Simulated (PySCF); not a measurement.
C2H2Cl2, charge +1, multiplicity 2. Atoms are numbered in the order given.

```xyz
6

Cl    -0.0560     2.0912     0.0000
C      0.4590     0.5269     0.0000
C     -0.4590    -0.5269     0.0000
Cl     0.0560    -2.0912     0.0000
H      1.5427     0.3488     0.0000
H     -1.5427    -0.3488     0.0000
```
Charge +1, spin multiplicity 2.

Coordinates come from a PBE0-D3(BJ)/def2-SVP optimisation. The multiplicity is an assumed one; other spin states were not compared.

Computed with PBE0/def2-TZVPD (PySCF).

Estimate the frontier levels, dipole moment and polarisability. (An estimate is asked for; the answer gives what the named calculation found.)


```json
{
  "α spin, highest occupied and lowest empty level": "-14.06 and -7.98 eV",
  "β spin, highest occupied and lowest empty level": "-15.31 and -11.17 eV",
  "dipole_moment_about_the_centre_of_nuclear_charge": "0.00 D",
  "mean_static_polarisability": "54.6 bohr³ (8.09 Å³)",
  "polarisability_principal_values": "30.9, 38.9, 93.9 bohr³",
  "⟨S²⟩": "0.754 (pure state 0.75)"
}
```
